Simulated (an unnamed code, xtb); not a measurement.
# CH11OPSi3: which of two isomers lies lower

Structure X is `C[SiH2]P[SiH2]O[SiH3]`, a singlet and structure Y is `C[Si@@H](P)O[SiH2][SiH3]`, a singlet. Both are isolated molecules in the gas phase, relaxed with r2SCAN-D4/def2-SVP; each stands in its lowest conformer found.

X (Å):

```csv
atom,x (Å),y (Å),z (Å)
C,-2.0560,2.1959,1.7103
O,-0.2255,1.1084,-1.1310
P,-1.6790,-1.0069,0.7652
Si,-1.7753,0.4983,2.4658
Si,0.2077,-0.1744,-0.1629
Si,-1.3085,1.5108,-2.3299
H,-2.9818,2.2076,1.1135
H,-2.1453,2.9630,2.4960
H,-1.2206,2.4761,1.0489
H,-2.9139,0.1183,3.3574
H,-0.5211,0.4871,3.2832
H,-0.9940,-2.0295,1.4955
H,1.1979,0.3468,0.8244
H,0.8439,-1.2572,-0.9741
H,-1.2896,0.4863,-3.4164
H,-0.9089,2.8341,-2.8823
H,-2.6898,1.6018,-1.7708
```

Y (Å):

```csv
atom,x (Å),y (Å),z (Å)
C,3.2770,1.8844,-0.4119
O,1.7680,-0.1613,1.0079
P,0.2503,2.6506,0.8499
Si,2.1743,1.4529,1.0348
Si,0.9713,-1.3323,0.1299
Si,-1.0145,-0.5463,-0.8630
H,2.7553,1.7258,-1.3699
H,3.5960,2.9387,-0.3702
H,4.1831,1.2567,-0.4077
H,2.8805,1.6954,2.3260
H,-0.1354,2.4342,2.2091
H,0.9099,3.8873,1.1384
H,0.6512,-2.4616,1.0529
H,1.8719,-1.8571,-0.9463
H,-1.6696,-1.7211,-1.5237
H,-0.7391,0.4887,-1.9045
H,-1.9549,0.0116,0.1552
```

**Question.** Estimate E(Y) − E(X) at the level CCSD(T)/def2-SVP + ΔMP2/def2-TZVPP.

**Answer.** Calculated at CCSD(T)/def2-SVP + ΔMP2/def2-TZVPP: E(Y) − E(X) = +6.7 kcal/mol, so structure X lies lower.

Level by level:

| level | geometry | E(Y) − E(X) (kcal/mol) | departure from the last row (kcal/mol) | job, with rough time for the two |
| --- | --- | --- | --- | --- |
| r2SCAN-D4/def2-SVP | r2SCAN-D4/def2-SVP | +5.0 | −1.6 | optimisation, 4.8 min |
| HF/def2-SVP | r2SCAN-D4/def2-SVP | +6.7 | 0.0 | part of the CCSD(T) run |
| MP2/def2-SVP | r2SCAN-D4/def2-SVP | +7.7 | +1.0 | part of the CCSD(T) run |
| CCSD(T)/def2-SVP | r2SCAN-D4/def2-SVP | +6.0 | −0.7 | single point |
| CCSD(T)/def2-SVP + ΔMP2/def2-TZVPP | r2SCAN-D4/def2-SVP | +6.7 |  | single point, 81 s |

As drawn, Y has 1 Si–Si, 1 P–H in place of 1 P–Si, 1 Si–H.

None of the levels shown reverses the order. The largest departure from CCSD(T)/def2-SVP + ΔMP2/def2-TZVPP is that of r2SCAN-D4/def2-SVP, 1.6 kcal/mol. Levels run at GFN2-xTB geometries aren't shown. The last row adds to CCSD(T) the change of the MP2 difference between the two basis sets, here +0.7 kcal/mol.

With thermal terms from frequencies at re-optimised GFN2-xTB minima (ideal gas, soft modes damped towards free rotors, one conformer each, 298.15 K, 1 atm): on the last row, ΔE + ΔZPE = +6.3, ΔH = +6.7, ΔG = +5.7 kcal/mol.

The correlated steps freeze 22 core orbitals. Mirror images aren't counted in ΔG. Run with the unnamed code, xtb 6.7.1; the last row on 4 threads of Arm Neoverse V1 on a shared host.

Wall times with 17 atoms in the input: unnamed code (10 runs), 0.24 s to 2.5 min each. They ran on 4 threads of Arm Neoverse V1. The times give a sense of scale. The machines were shared with other jobs. The unnamed code was a development build.
